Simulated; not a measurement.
Start from `COB(C)F` and change one element to get `C[O][Al]([CH3])[F]`.

PBE0-D4/def2-TZVP geometries, multiplicity 1. Each molecule was computed in one conformer, which needn't be the lowest.

```tsv
property	`COB(C)F`
LUMO energy (ωB97M-V/def2-TZVPP) / eV	2.06
HOMO–LUMO gap (PBE0/def2-TZVPP) / eV	9.84
LUMO energy (PBE/def2-TZVPP) / eV	-0.05
LUMO energy (PBE0/def2-TZVPP) / eV	0.83
HOMO energy (B3LYP/def2-TZVPP) / eV	-8.77
HOMO energy (PBE/def2-TZVPP) / eV	-7.44
```

Problem. Give the same properties after the change, and the shifts. (Best estimate.)

Solution. The program gave:
```tsv
property	`C[O][Al]([CH3])[F]`	shift
LUMO energy (ωB97M-V/def2-TZVPP) / eV	1.31	-0.75
HOMO–LUMO gap (PBE0/def2-TZVPP) / eV	8.07	-1.77
LUMO energy (PBE/def2-TZVPP) / eV	-0.99	-0.94
LUMO energy (PBE0/def2-TZVPP) / eV	-0.16	-0.99
HOMO energy (B3LYP/def2-TZVPP) / eV	-8.01	0.76
HOMO energy (PBE/def2-TZVPP) / eV	-6.70	0.74
```

With PBE0 the HOMO rises by 0.77 eV and the LUMO falls by 0.99 eV, so the gap narrows by about 1.76 eV. PBE moves the HOMO by 0.74 eV and ωB97M-V by 0.75 eV.

B3LYP here is the variant with VWN-RPA as its local correlation; programs differ in this.

Positive LUMOs are unbound, so they and the gaps depend on the basis.

Wall times of runs on species here (11 atoms): PBE0-D4/def2-TZVPP single point (2 runs), 1.9 to 2.4 s each; PBE0-D4/def2-TZVP vibrational analysis (2 runs), 1.7 to 2.1 min each. They ran on 4 threads of Arm Neoverse V1 or Arm Neoverse V2. The hosts were shared with other jobs. The program was a development build.
